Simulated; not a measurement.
One geometry of Cu(IH)(OH) (C₃H₅CuN₂O), several levels of theory.

```yaml
crystal:
  periodic: [false, false, false]
  atoms:
    - {symbol: Cu, position_ang: [0.008802, -0.141961, -2.143321]}
    - {symbol: C, position_ang: [-0.035534, -0.036446, -0.309771]}
    - {symbol: N, position_ang: [-1.051639, -0.373552, 0.542185]}
    - {symbol: C, position_ang: [-0.736581, -0.158607, 1.871715]}
    - {symbol: C, position_ang: [0.534892, 0.332996, 1.881981]}
    - {symbol: N, position_ang: [0.929241, 0.397157, 0.557511]}
    - {symbol: H, position_ang: [-1.934295, -0.737784, 0.204104]}
    - {symbol: H, position_ang: [-1.424686, -0.369210, 2.686215]}
    - {symbol: H, position_ang: [1.174222, 0.636119, 2.706934]}
    - {symbol: H, position_ang: [1.830956, 0.724732, 0.233120]}
    - {symbol: O, position_ang: [-0.058922, -0.285807, -3.910671]}
    - {symbol: H, position_ang: [0.763534, 0.012373, -4.320003]}
basis:
  gaussian: {orbitals: def2-TZVP, initial_orbitals: start.molden}
correlation: {method: mp2, frozen_orbitals: {C: 1, Cu: 9, H: 0, "N": 1, O: 1}}
scf: {omitted_lower_state_checks: [starts]}
output: {orbitals: {seedname: orbitals}}
```

The file start.molden holds the orbitals of an earlier run on this structure, at another level or in another basis.

```sh
$ dft run in.yaml --threads 4 --pin off --events-out ev --progress --plain --max-ram 8704MiB
```

Output, abridged:

```
Functional definition: HF
1926 factors; integrals over basis functions are off by at most 1.0e-3 eV
mean field evaluation 1: about -52768.9649 eV, gradient 3.6e1 eV
mean field evaluation 2: about -52770.5261 eV, gradient 2.2e0 eV
mean field evaluation 4: about -52771.1692 eV, gradient 2.1e0 eV
mean field evaluation 8: about -52771.1793 eV, gradient 3.5e-4 eV
mean field -52771.17928482 eV, -1939.3050691271 hartree, gradient 4.9e-6 eV, S^2 0.000000; 0 other end points of the search recorded, 0 dependent functions left out
15 core orbitals not correlated: weight in the atoms' cores, before any rotation towards them, 1.000 or more for the frozen orbitals, at most 0.000 for the correlated occupied ones
reference -52771.17928482 eV, -1939.3050691271 hartree; 22, 22 occupied and 224, 224 virtual orbitals, 1926 factors
second order -43.41911437 eV of doubles, -0.00000000 eV of singles
Total energy: -52814.59839919 eV, -1940.9006921498 hartree
Checks for a lower state left out: starts
```

It took 5.5 s on 4 threads of Intel Xeon Platinum 8223CL on a shared host, peak host memory 0.8 GiB.

The first input with `hamiltonian: {xc: r2scan, dispersion: d4}` and without the key `correlation` (abridged; 4.4 s):

```
Functional definition: r2SCAN
mean field -52859.66186902 eV, -1942.5567441207 hartree, gradient 1.5e-5 eV, S^2 0.000000
Total energy: -52859.73576082 eV, -1942.5594595943 hartree
Checks for a lower state left out: starts
```

As the first input, with `hamiltonian: {xc: {name: BLYP}, dispersion: d4}` and without the key `correlation` (abridged; 2.7 s):

```
Functional definition: BLYP
mean field -52864.73453721 eV, -1942.7431612386 hartree, gradient 2.7e-5 eV, S^2 0.000000
Total energy: -52865.39754892 eV, -1942.7675264695 hartree
Checks for a lower state left out: starts
```

As the first input, with `hamiltonian: {xc: pbe, dispersion: d4}`, `output: {forces: true, orbitals: {seedname: orbitals}}` and without the key `correlation` (abridged; 3.2 s):

```
Functional definition: PBE
mean field -52848.38072862 eV, -1942.1421698578 hartree, gradient 1.2e-5 eV, S^2 0.000000
Total energy: -52848.67795496 eV, -1942.1530927244 hartree
Atom 0 force     0.046464     0.036589     0.272919 eV/Å
Atom 1 force    -0.023270    -0.010542     0.012853 eV/Å
Atom 2 force    -0.055785    -0.007789    -0.020558 eV/Å
Atom 3 force     0.003981    -0.005446     0.177684 eV/Å
Atom 4 force    -0.015992     0.021438     0.165668 eV/Å
Atom 5 force     0.051374     0.007801    -0.029780 eV/Å
Atom 6 force    -0.000722     0.000285    -0.001424 eV/Å
Atom 7 force     0.095584     0.028093    -0.095411 eV/Å
Atom 8 force    -0.090003    -0.038771    -0.097902 eV/Å
Atom 9 force     0.003853    -0.000057    -0.004861 eV/Å
Atom 10 force    -0.222345    -0.103522    -0.236110 eV/Å
Atom 11 force     0.206862     0.071923    -0.143078 eV/Å
Dipole moment:     0.180220     0.183013     1.656020 e Å
Checks for a lower state left out: starts
```

As the first input, with `hamiltonian: {xc: lda}` and without the key `correlation` (abridged; 1.7 s):

```
Functional definition: SPW92
mean field -52722.28174579 eV, -1937.5081177119 hartree, gradient 9.0e-6 eV, S^2 0.000000
Total energy: -52722.28179846 eV, -1937.5081196472 hartree
Checks for a lower state left out: starts
```

The first input with `gaussian: {orbitals: def2-TZVPD, initial_orbitals: start.molden}`, `hamiltonian: {xc: pbe, dispersion: d4}` and without the key `correlation` (abridged; 4.7 s):

```
Functional definition: PBE
mean field -52848.54405841 eV, -1942.1481721169 hartree, gradient 2.5e-5 eV, S^2 0.000000
Total energy: -52848.84128780 eV, -1942.1590950953 hartree
Checks for a lower state left out: starts
```

The first input with `gaussian: {orbitals: def2-TZVPD, initial_orbitals: start.molden}`, `hamiltonian: {xc: {name: r2SCAN0}, dispersion: d4}` and without the key `correlation` (abridged; 9.5 s):

```
Functional definition: r2SCAN0
mean field -52856.79814062 eV, -1942.4515040432 hartree, gradient 8.6e-6 eV, S^2 0.000000
Total energy: -52856.88460846 eV, -1942.4546816778 hartree
Checks for a lower state left out: starts
```

Geometry: r2SCAN-D4/def2-SVP.

Correlated methods freeze 15 core orbitals.
